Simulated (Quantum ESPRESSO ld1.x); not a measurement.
Results of a calculation; reference values are marked as such.
The tantalum ion Ta39+, 34 electrons, occupied as [Ar] 3d10 4s2 4p4. Code: ld1.x of Quantum ESPRESSO 7.5. Model: scalar-relativistic Kohn-Sham, LDA (Slater exchange, Perdew-Zunger correlation), spin-polarised, spherical densities, point nucleus; open shells are filled with parallel spins first.

Radial electron density D(r) = 4 pi r^2 rho(r):

```
   r/bohr * D(r) (the largest magnitude, 132, reaches the edge; | marks zero)
0.0007751 | *
 0.000874 | *
0.0009854 |  *
 0.001111 |   *
 0.001253 |   *
 0.001412 |    *
 0.001592 |     *
 0.001796 |      *
 0.002024 |        *
 0.002283 |         *
 0.002574 |           *
 0.002902 |             *
 0.003272 |               *
 0.003689 |                 *
 0.004159 |                    *
 0.004689 |                       *
 0.005287 |                          *
 0.005961 |                             *
 0.006721 |                                *
 0.007578 |                                  *
 0.008545 |                                     *
 0.009634 |                                       *
  0.01086 |                                        *
  0.01225 |                                        *
  0.01381 |                                        *
  0.01557 |                                       *
  0.01755 |                                      *
  0.01979 |                                     *
  0.02232 |                                    *
  0.02516 |                                    *
  0.02837 |                                     *
  0.03199 |                                       *
  0.03606 |                                          *
  0.04066 |                                               *
  0.04585 |                                                   *
  0.05169 |                                                     *
  0.05828 |                                                      *
  0.06571 |                                                    *
  0.07409 |                                                *
  0.08354 |                                            *
  0.09419 |                                        *
   0.1062 |                                       *
   0.1197 |                                         *
    0.135 |                                            *
   0.1522 |                                               *
   0.1716 |                                              *
   0.1935 |                                          *
   0.2182 |                                  *
    0.246 |                         *
   0.2774 |                 *
   0.3127 |             *
   0.3526 |           *
   0.3975 |         *
   0.4482 |        *
   0.5054 |     *
   0.5698 |   *
   0.6425 | *
   0.7244 |*
   0.8167 *
   0.9208 *
    1.038 *
    1.171 *
```

D(r) has 3 maxima, at r = 0.0126, 0.0569, 0.161 bohr, and minima at 0.0244, 0.105 bohr, inside which lie 1.91, 11.02 electrons.

Run time: the calculation behind this took 1.6 s of wall time on one thread (processor not recorded).
